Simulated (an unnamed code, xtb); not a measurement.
Molecule: AlBr, charge 0, multiplicity 1. SMILES: [Al][Br]

Atoms: Al1, Br2. Bonds: Al1-Br2.

Optimised bond lengths (Å) and angles (degrees) at several levels: GFN2-xTB with xtb; HF/def2-TZVP with the unnamed code; PBE/def2-TZVP with the unnamed code; r2SCAN/def2-TZVP with the unnamed code; B3LYP-D3(BJ)/def2-TZVP with the unnamed code; PBE0/def2-TZVP with the unnamed code; wB97X-V/def2-TZVP with the unnamed code.

```csv
coordinate,GFN2-xTB,HF/def2-TZVP,PBE/def2-TZVP,r2SCAN/def2-TZVP,B3LYP-D3(BJ)/def2-TZVP,PBE0/def2-TZVP,wB97X-V/def2-TZVP
Al1-Br2,2.283,2.330,2.337,2.317,2.336,2.319,2.313
```
